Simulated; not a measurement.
Values are calculated unless marked as measured or tabulated.
All-electron atom: Ra LXXXV in 1s1.5 2s2 2p0.5 (fractional occupations, a model configuration). Code: a radial shooting solver on a logarithmic mesh with Libxc functionals. Model: scalar-relativistic Kohn-Sham, exchange-only B88, spin-polarised, spherical densities, finite nucleus; open shells are filled with parallel spins first (spin-orbit coupling, left out, can overturn this in heavy ions); Fermi nuclear charge, rms radius 5.7211 fm.

Radial electron density D(r) = 4 pi r^2 rho(r):

r (bohr),D(r) (e/bohr),spin D(r)
0.001198,17.17,4.76
0.001329,19.67,5.45
0.001475,22.48,6.24
0.001637,25.61,7.12
0.001816,29.09,8.09
0.002031,33.22,9.26
0.002254,37.42,10.4
0.002501,41.96,11.7
0.002775,46.81,13.1
0.003104,52.34,14.7
0.003444,57.68,16.3
0.003821,63.11,17.9
0.00424,68.53,19.5
0.004705,73.77,21.1
0.005263,79.00,22.7
0.005839,83.25,24.1
0.006479,86.69,25.4
0.00719,89.06,26.3
0.008042,90.18,27.0
0.008923,89.68,27.3
0.009901,87.57,27.2
0.01099,83.83,26.6
0.01219,78.57,25.7
0.01363,71.49,24.2
0.01513,64.03,22.5
0.01679,56.29,20.6
0.01863,48.91,18.6
0.02083,42.16,16.5
0.02312,37.62,14.8
0.02565,35.17,13.3
0.02846,34.90,12.2
0.03158,36.55,11.3
0.03533,39.74,10.6
0.0392,43.03,10.1
0.04349,45.57,9.56
0.04826,46.39,8.90
0.05398,44.69,7.96
0.0599,40.58,6.88
0.06646,34.48,5.65
0.07375,27.25,4.37
0.08183,19.90,3.15
0.09153,12.87,2.04
0.1016,7.786,1.25
0.1127,4.244,0.692
0.125,2.063,0.346
0.1399,0.8246,0.144
0.1552,0.3045,0.0555
0.1722,0.09643,0.0185
0.1911,0.02577,0.00527
0.212,0.005711,0.00125
0.2371,0.0008938,0.000214
0.2631,0.0001258,0.0000328

D(r) has 2 maxima, at r = 0.00817, 0.0479 bohr, and minima at 0.0273 bohr, inside which lie 1.57 electrons.

The calculation behind this needed 0.06 s of wall time on one thread (processor not recorded).
